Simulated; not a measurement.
Reactions of `COB(S)Cl`.

Gas-phase electronic energies from the program, PBE0-D4/def2-TZVP geometries. CCSD(T)/CBS adds triple-zeta CCSD(T) − MP2 to the extrapolated MP2 energy (def2 sets, frozen cores). Small cases extrapolate CCSD(T) itself. Open shells (•) are unrestricted, without spin–orbit coupling. For Br outer-core shells are correlated without core-valence functions, which leaves a few kJ/mol of doubt a bond. Scalar relativity is left out up to krypton. One conformer a species, not always the lowest.

```
                                                   reaction  CCSD(T)/CBS(def2) (kJ/mol)
                `COB(S)Cl` + `BCCBr` → `COB(S)Br` + `BCCCl`                          18
                            `COB(S)Cl` + H₂ → `COBCl` + H₂S                          43
                  `COB(S)Cl` + SiH₄ → `COB([SiH3])Cl` + H₂S                           ?
                      `COB(S)Cl` + HBr → `SB(Cl)Br` + CH₃OH                           ?
`COB(S)Cl` + `C=C[SiH](N)Cl` → `C=CB(S)Cl` + `CO[SiH](N)Cl`                           2
                          `COB(S)Cl` → `CO[B]Cl`• + `[SH]`•                         451
               `COB(S)Cl` + `[SiH]Br` → `SBCl` + `CO[Si]Br`                         -43
                        `COB(S)Cl` + H–F → `COB(F)Cl` + H₂S                         -67
                         `COB(S)Cl` + NH₃ → `COB(N)S` + HCl                          -5
                      `COB(S)Cl` + HCl → `SB(Cl)Cl` + CH₃OH                           ?
```

**Question.** Fill in the missing values. (Best estimate.)

**Answer.** The program gave: `COB(S)Cl` + SiH₄ → `COB([SiH3])Cl` + H₂S: +78.2 kJ/mol; `COB(S)Cl` + HBr → `SB(Cl)Br` + CH₃OH: +59.0 kJ/mol; `COB(S)Cl` + HCl → `SB(Cl)Cl` + CH₃OH: +53.6 kJ/mol.

Largest T1 diagnostic: 0.014, for `CO[B]Cl`•.

Extrapolated directly: `COB(S)Cl` → `CO[B]Cl`• + `[SH]`•.

Wall times of runs on species here (2 to 11 atoms): PBE0-D4/def2-TZVP relaxation (26 runs), 0.15 s to 1.7 min each on 2 to 4 threads, plus one NVIDIA H100 GPU for one of the runs; PBE0-D4/def2-TZVP vibrational analysis (22 runs), 0.15 s to 3 min each on 2 to 4 threads. They ran on various AMD EPYC and Arm Neoverse processors (where recorded). Some hosts and some GPUs were shared with other jobs. The program was a development build.
